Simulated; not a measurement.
Reactions of C$_{2}$H$_{7}$NOSi, SMILES `C[SiH]1OC1N`.

Isolated molecules relaxed with PBE0-D4/def2-TZVP; ΔE leaves out vibrations. CCSD(T)/CBS is the MP2 limit (def2-TZVPP, def2-QZVPP) plus CCSD(T) − MP2 in def2-TZVPP, frozen cores. This one scheme is used for every species, atoms too. DFT in def2-TZVPP. No spin–orbit coupling; open shells (•) take unrestricted orbitals. Spin–orbit coupling would lower the free atoms: a little for C, O, Si. def2 core potentials past Kr. For I, Se outer-core shells are correlated without core-valence functions, so the limit isn't a true one: a few kJ/mol of doubt a bond, and 10 to 20 or more in all where bonds break to atoms. Scalar relativity is left out up to krypton. One conformer a species, not always the lowest.

| reaction | ωB97M-V (kJ/mol) | CCSD(T)/CBS(def2) (kJ/mol) |
| --- | --- | --- |
| `C[Si@H]1O[C@@H]1N` → `C=NCO[SiH3]` | 24 | 19 |
| `C[Si@H]1O[C@@H]1N` + H₂ → `C[SiH]1CO1` + NH₃ | -60 | -62 |
| `C[Si@H]1O[C@@H]1N` → `C/C(O)=N\[SiH3]` | -45 | -44 |
| `C[Si@H]1O[C@@H]1N` → `CN(C)[Si]O` | -103 | -101 |
| `C[Si@H]1O[C@@H]1N` + SiH₄ → `N[C@H]1O[Si@@H]1[SiH3]` + CH₄ | 9 | 2 |
| `C[Si@H]1O[C@@H]1N` + HI → `C[Si@H]1O[C@@H]1I` + NH₃ | -1 | -11 |
| `C[Si@H]1O[C@@H]1N` + `S[SiH2][SeH]` → `C[Se][SiH2]S` + `NC1O[SiH2]1` | 55 | 52 |
| `C[Si@H]1O[C@@H]1N` → 2 C• + 7 H• + N• + O• + Si• | 4486 | 4467 |
| `C[Si@H]1O[C@@H]1N` → `[CH2]` (triplet) + `NC1O[SiH2]1` | 492 | 488 |
| `C[Si@H]1O[C@@H]1N` + `FB(Cl)[SeH]` → `C[Se]B(F)Cl` + `NC1O[SiH2]1` | 54 | 50 |

Largest T1 diagnostic: 0.015, for `N[C@H]1O[Si@@H]1[SiH3]`.

Wall-clock times of runs on species here (2 to 12 atoms): PBE0-D4/def2-TZVPP single point (18 runs), 0.05 to 4.3 s each; PBE0-D4/def2-TZVP vibrational analysis (14 runs), 0.15 s to 3.1 min each. They ran on 2 to 4 threads of various AMD EPYC, Arm Neoverse and Intel Xeon processors (where recorded). Some hosts were shared, so the times are rough. The program was a development build.
